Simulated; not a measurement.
Values are calculated unless marked as measured or tabulated.
At68+, 17 electrons, occupied as [Ne] 3s2 3p5.

Level of theory: Dirac Kohn-Sham, exchange-only PBE, spin-unpolarised, spherical densities, finite nucleus; open shells fill j = l - 1/2 first; Fermi nuclear charge, rms radius 5.5391 fm (a radial shooting solver on a logarithmic mesh with Libxc functionals).

Energy parts (eV):
total: -475502.00
kinetic: 582784.70
electron-nucleus: -1098127.99
Hartree: 45510.23
exchange: -5668.94

Orbitals (lengths in bohr, moments of r in powers of bohr):
orbital  occ.  eigenvalue (eV)  <1/r>  small-component weight
1s1/2       2        -101393.3  107.2                1.06e-01
2s1/2       2        -22869.81  26.93                2.50e-02
2p1/2       2        -22274.32  26.83                2.50e-02
2p3/2       4        -19627.94  21.00                2.19e-02
3s1/2       2        -9042.974  10.60                9.69e-03
3p1/2       2        -8817.810  10.52                9.61e-03
3p3/2       3        -8117.800  8.929                8.77e-03

The highest occupied level is 3p3/2 at -8117.8 eV. For comparison, the ionisation energy in NIST's Atomic Spectra Database is 8180 eV (theoretical). In exact Kohn-Sham theory the highest level is minus the ionisation energy, but local and semilocal functionals leave it too shallow, through self-interaction and a potential that decays too fast; potentials with the right tail come closer. The electron density at the nucleus is 3.493e+06 e/bohr^3. The density falls to 0.001 e/bohr^3 at r = 0.50 bohr. Summed over all electrons, <r^2> = 0.2260 bohr^2, which gives a Langevin (diamagnetic) susceptibility term of -0.179 x 10^-6 cm^3/mol.

Beside tabulated values, note that spin-unpolarised runs miss the spin-polarisation part of the exchange energy of open shells.

Timing: the run behind this needed 0.05 s of wall time on one thread (processor not recorded).
